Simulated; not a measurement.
Born–Oppenheimer molecular dynamics of CH9BN2O (14 atoms, charge 0, multiplicity 1). It starts at the highest image of a converged band. Of that band: The profile has 2 maxima (images 5, 7) with wells between them (image 6): this band takes more than one step, which may be the mechanism or a detour left from its start path. Neighbouring images differ by up to 2.6 eV, so the band resolves the path poorly. A vibrational analysis at the climbing image gives one clearly imaginary mode, 1257i cm⁻¹: a first-order saddle point.

Level of theory: RKS revPBE-D4/6-31G*.

```yaml
ensemble: NVE (velocity Verlet)
time_step: 0.5 fs
steps_asked: 200
starting_velocities_drawn_for: 100 K
seed: 2247
```

Frames 5 fs apart, positions in Å, forces in eV/Å.

Velocities at 0 fs (Å/ps):

```
B 2.66 -3.45 1.76
C -0.53 3.04 0.57
H 3.81 -15.19 4.78
H 7.23 -6.42 -20.27
H 0.38 -0.51 -9.46
N -0.98 0.24 -0.83
H 1.55 12.91 7.07
H 17.28 1.70 17.94
O -3.66 1.92 -2.08
H 4.55 -3.42 4.60
N 2.08 -1.47 0.11
H -2.99 7.00 -1.32
H -4.96 -3.00 15.41
H -6.26 -5.67 -1.41
```

```xyz
14
Properties=species:S:1:pos:R:3:forces:R:3 time_fs=0 energy_less_start_eV=0.000 T=100
B 0.031 -0.694 -0.030 0.00 0.00 0.00
C -0.311 0.220 1.811 0.00 0.00 0.00
H -1.195 0.029 2.454 0.00 0.00 0.00
H 0.548 0.451 2.471 0.00 0.00 0.00
H -0.531 1.148 1.254 0.00 0.00 0.00
N 1.215 -0.154 -0.684 0.00 0.00 0.00
H 1.078 0.770 -1.097 0.00 0.00 0.00
H 2.086 -0.154 -0.152 0.00 0.00 0.00
O -1.192 -0.574 -0.728 0.00 0.00 0.00
H -1.935 -0.610 -0.100 0.00 0.00 0.00
N 0.303 -2.104 0.703 0.00 0.00 0.00
H -0.390 -2.828 0.488 0.00 0.00 0.00
H 1.254 -2.481 0.627 0.00 0.00 0.00
H 0.029 -1.231 1.536 0.00 0.00 0.00
14
Properties=species:S:1:pos:R:3:forces:R:3 time_fs=5 energy_less_start_eV=0.061 T=61
B 0.041 -0.709 -0.022 -0.59 0.69 -0.42
C -0.315 0.233 1.810 0.27 -0.61 -0.55
H -1.166 -0.029 2.474 0.06 0.33 0.02
H 0.602 0.428 2.396 -0.11 0.10 0.19
H -0.537 1.139 1.222 -0.18 0.03 0.22
N 1.218 -0.150 -0.685 0.15 0.01 0.19
H 1.087 0.798 -1.046 -0.12 -0.07 -0.03
H 2.074 -0.146 -0.124 -0.01 -0.07 -0.07
O -1.207 -0.565 -0.737 0.67 -0.33 0.59
H -1.923 -0.625 -0.074 -0.01 0.05 -0.14
N 0.311 -2.110 0.705 -0.24 -0.04 0.12
H -0.407 -2.806 0.479 0.12 -0.14 0.00
H 1.258 -2.509 0.699 -0.12 0.04 -0.10
H 0.003 -1.256 1.527 0.10 0.02 -0.03
14
Properties=species:S:1:pos:R:3:forces:R:3 time_fs=10 energy_less_start_eV=0.067 T=57
B 0.040 -0.709 -0.023 -0.57 0.93 -0.31
C -0.313 0.235 1.799 0.53 -0.59 -0.58
H -1.129 -0.018 2.502 -0.08 0.16 0.10
H 0.627 0.427 2.360 -0.25 0.13 0.04
H -0.582 1.140 1.236 -0.08 0.14 0.16
N 1.221 -0.147 -0.683 0.27 -0.06 0.41
H 1.072 0.815 -1.001 -0.02 -0.07 -0.04
H 2.074 -0.152 -0.100 -0.31 -0.01 -0.30
O -1.213 -0.561 -0.739 0.93 -0.44 0.49
H -1.920 -0.629 -0.072 -0.15 0.06 -0.02
N 0.314 -2.116 0.708 -0.54 -0.02 0.09
H -0.398 -2.815 0.470 0.07 -0.11 0.04
H 1.248 -2.529 0.747 0.13 0.06 -0.14
H -0.002 -1.283 1.513 0.07 -0.17 0.05
14
Properties=species:S:1:pos:R:3:forces:R:3 time_fs=15 energy_less_start_eV=-0.017 T=111
B 0.026 -0.689 -0.030 -0.19 0.92 0.57
C -0.304 0.226 1.777 -0.35 0.09 -0.50
H -1.099 0.028 2.541 0.12 -0.21 -0.23
H 0.612 0.458 2.341 0.22 0.12 0.05
H -0.642 1.165 1.289 0.18 -0.06 0.08
N 1.225 -0.145 -0.678 -0.57 -0.10 -0.21
H 1.053 0.820 -0.971 0.12 0.00 -0.09
H 2.062 -0.159 -0.106 0.32 0.04 0.19
O -1.207 -0.564 -0.733 0.24 -0.39 0.10
H -1.939 -0.619 -0.087 0.12 0.08 -0.11
N 0.309 -2.123 0.712 -0.12 -0.13 0.05
H -0.374 -2.850 0.471 -0.05 0.01 0.08
H 1.254 -2.529 0.764 -0.11 0.24 -0.11
H 0.011 -1.356 1.510 0.05 -0.62 0.13
14
Properties=species:S:1:pos:R:3:forces:R:3 time_fs=20 energy_less_start_eV=-0.251 T=263
B 0.008 -0.647 -0.022 0.06 1.09 2.17
C -0.298 0.219 1.744 0.36 0.78 -0.58
H -1.053 0.022 2.538 -0.12 -0.57 -0.12
H 0.623 0.507 2.322 -0.16 -0.28 -0.36
H -0.667 1.188 1.357 0.08 0.16 -0.14
N 1.223 -0.145 -0.675 0.56 -0.06 0.00
H 1.061 0.826 -0.962 0.16 -0.06 -0.09
H 2.086 -0.158 -0.091 -0.70 0.08 -0.35
O -1.196 -0.572 -0.726 -0.28 -0.32 -0.85
H -1.946 -0.589 -0.112 -0.06 0.11 0.17
N 0.300 -2.133 0.717 -0.05 -0.35 -0.51
H -0.358 -2.886 0.490 0.00 -0.02 -0.03
H 1.258 -2.486 0.757 0.19 -0.06 -0.08
H 0.034 -1.568 1.549 -0.04 -0.50 0.77
14
Properties=species:S:1:pos:R:3:forces:R:3 time_fs=25 energy_less_start_eV=-0.806 T=620
B -0.010 -0.583 0.033 -0.15 0.98 2.72
C -0.288 0.226 1.698 -0.35 0.64 -1.33
H -1.021 -0.104 2.491 0.20 -0.27 -0.51
H 0.627 0.500 2.243 0.45 -0.26 0.12
H -0.672 1.234 1.403 -0.07 -0.16 0.05
N 1.223 -0.146 -0.675 -0.53 -0.19 -0.63
H 1.100 0.825 -0.977 -0.03 -0.02 -0.18
H 2.045 -0.142 -0.094 0.58 0.02 0.54
O -1.189 -0.585 -0.730 -0.56 -0.22 -0.50
H -1.948 -0.533 -0.118 0.13 0.10 -0.10
N 0.292 -2.146 0.717 0.07 -0.11 1.52
H -0.338 -2.929 0.490 0.24 -0.03 -0.54
H 1.281 -2.451 0.723 -0.30 -0.17 -0.31
H 0.061 -1.906 1.716 0.32 -0.31 -0.83
14
Properties=species:S:1:pos:R:3:forces:R:3 time_fs=30 energy_less_start_eV=-1.316 T=948
B -0.031 -0.497 0.142 -0.32 0.39 -0.06
C -0.281 0.245 1.629 0.62 -0.02 -0.47
H -0.954 -0.293 2.339 0.03 0.18 -0.16
H 0.691 0.426 2.167 -0.45 -0.21 -0.17
H -0.694 1.256 1.457 -0.14 0.02 0.09
N 1.219 -0.151 -0.681 0.52 -0.38 1.16
H 1.137 0.815 -1.032 -0.11 -0.20 -0.03
H 2.052 -0.115 -0.032 -0.70 0.12 -0.60
O -1.189 -0.602 -0.741 0.40 0.07 0.75
H -1.942 -0.454 -0.138 -0.24 0.03 -0.19
N 0.284 -2.165 0.738 0.29 -1.23 0.74
H -0.269 -2.963 0.371 0.03 0.57 -0.58
H 1.266 -2.453 0.619 0.11 0.12 -0.37
H 0.140 -2.287 1.756 -0.04 0.53 -0.09
14
Properties=species:S:1:pos:R:3:forces:R:3 time_fs=35 energy_less_start_eV=-0.936 T=703
B -0.057 -0.405 0.243 0.35 -1.55 -5.70
C -0.268 0.266 1.554 -0.75 0.62 2.59
H -0.883 -0.440 2.151 -0.29 0.54 0.35
H 0.695 0.315 2.073 0.26 0.34 0.39
H -0.740 1.269 1.532 0.14 -0.18 0.04
N 1.217 -0.162 -0.673 -1.09 -0.53 1.01
H 1.143 0.770 -1.101 -0.23 -0.14 -0.11
H 2.001 -0.063 -0.034 0.70 0.19 0.33
O -1.184 -0.617 -0.741 0.65 0.52 1.77
H -1.975 -0.372 -0.210 -0.07 -0.15 -0.34
N 0.283 -2.202 0.771 1.15 -1.12 -0.81
H -0.203 -2.871 0.136 -0.55 0.64 0.46
H 1.252 -2.418 0.444 -0.13 0.54 0.44
H 0.221 -2.577 1.741 -0.14 0.28 -0.43
14
Properties=species:S:1:pos:R:3:forces:R:3 time_fs=40 energy_less_start_eV=-0.832 T=637
B -0.077 -0.344 0.229 0.54 -1.41 -5.40
C -0.264 0.298 1.528 -0.33 0.17 3.63
H -0.876 -0.468 2.042 -0.29 0.45 0.63
H 0.719 0.273 2.048 -0.31 0.44 0.19
H -0.764 1.263 1.616 0.06 0.43 -0.07
N 1.203 -0.182 -0.644 0.34 0.13 1.30
H 1.099 0.685 -1.198 -0.11 -0.39 -0.07
H 2.028 0.030 -0.018 -0.77 -0.11 -0.54
O -1.170 -0.625 -0.717 0.38 0.44 0.72
H -2.026 -0.320 -0.350 0.20 -0.14 0.09
N 0.299 -2.256 0.789 0.50 0.42 -1.75
H -0.250 -2.648 -0.001 -0.34 -0.17 0.89
H 1.231 -2.283 0.355 0.29 -0.10 0.51
H 0.268 -2.799 1.657 -0.15 -0.15 -0.13
14
Properties=species:S:1:pos:R:3:forces:R:3 time_fs=45 energy_less_start_eV=-1.060 T=783
B -0.085 -0.309 0.108 0.43 1.36 2.12
C -0.270 0.333 1.566 -0.72 -0.38 0.06
H -0.931 -0.392 2.075 0.03 0.17 0.44
H 0.699 0.330 2.083 0.06 0.15 0.30
H -0.761 1.327 1.679 0.31 -0.07 -0.29
N 1.189 -0.201 -0.600 -0.21 0.11 -1.34
H 1.034 0.522 -1.318 0.27 -0.43 -0.27
H 1.969 0.112 -0.051 0.47 0.33 0.66
O -1.151 -0.627 -0.684 -1.04 -0.39 -1.94
H -2.036 -0.297 -0.466 0.11 0.06 0.57
N 0.324 -2.307 0.783 0.05 0.00 0.14
H -0.371 -2.454 0.043 0.37 -0.61 0.03
H 1.255 -2.168 0.376 -0.19 -0.71 -0.09
H 0.285 -3.037 1.516 0.07 0.39 -0.40
14
Properties=species:S:1:pos:R:3:forces:R:3 time_fs=50 energy_less_start_eV=-0.884 T=671
B -0.085 -0.249 0.027 -0.25 1.90 5.45
C -0.287 0.362 1.611 -0.01 -0.12 -0.88
H -0.981 -0.271 2.203 0.21 0.01 -0.14
H 0.672 0.421 2.173 -0.14 -0.23 -0.18
H -0.701 1.393 1.679 -0.02 0.00 -0.30
N 1.178 -0.217 -0.573 1.99 1.18 -1.45
H 1.038 0.249 -1.492 0.76 -0.46 0.29
H 1.930 0.248 -0.010 -0.86 -0.34 -0.75
O -1.149 -0.635 -0.678 -2.03 -0.60 -2.66
H -2.017 -0.264 -0.458 0.13 0.00 0.51
N 0.349 -2.356 0.777 -0.46 -0.45 0.98
H -0.416 -2.392 0.105 0.43 -0.32 -0.52
H 1.263 -2.202 0.372 0.08 -0.40 -0.62
H 0.314 -3.215 1.323 0.16 -0.16 0.28
14
Properties=species:S:1:pos:R:3:forces:R:3 time_fs=55 energy_less_start_eV=-1.280 T=925
B -0.090 -0.152 0.054 -0.90 -0.51 1.91
C -0.306 0.390 1.639 0.47 0.79 -1.15
H -0.996 -0.152 2.305 -0.19 -0.26 -0.47
H 0.629 0.464 2.230 0.18 -0.28 -0.33
H -0.640 1.454 1.612 -0.22 -0.10 0.00
N 1.189 -0.217 -0.573 -0.74 0.21 -0.98
H 1.197 -0.106 -1.603 0.27 0.05 0.72
H 1.819 0.357 -0.060 1.27 0.58 0.04
O -1.172 -0.649 -0.707 -0.14 0.93 -0.08
H -1.977 -0.237 -0.336 -0.08 -0.37 0.02
N 0.370 -2.415 0.785 0.44 -1.38 0.12
H -0.365 -2.411 0.063 0.14 -0.19 0.03
H 1.256 -2.335 0.254 -0.40 0.03 0.17
H 0.373 -3.392 1.157 -0.11 0.49 0.00
```

Of the whole run (100 fs, mean temperature of the second half 828 K): The conserved energy stayed within 0.12 meV per atom of its start (net change 0.01 meV per atom), so the integration is sound. The kinetic energy rose, since the run started high on the potential surface and went downhill. It ends in pieces (CH6BNO + H3N), so much of that is their flight and rotation, not heat. A run of 0.1 ps of so small a system gives no equilibrium averages. The orbitals stay closed-shell, which can raise the energy where a bond breaks towards radicals; this wasn't checked here.

Run time: 7.4 min on 2 threads of Intel(R) Xeon(R) Platinum 8488C (Sapphire Rapids), with other jobs on the host, peak memory 0.16 GiB.
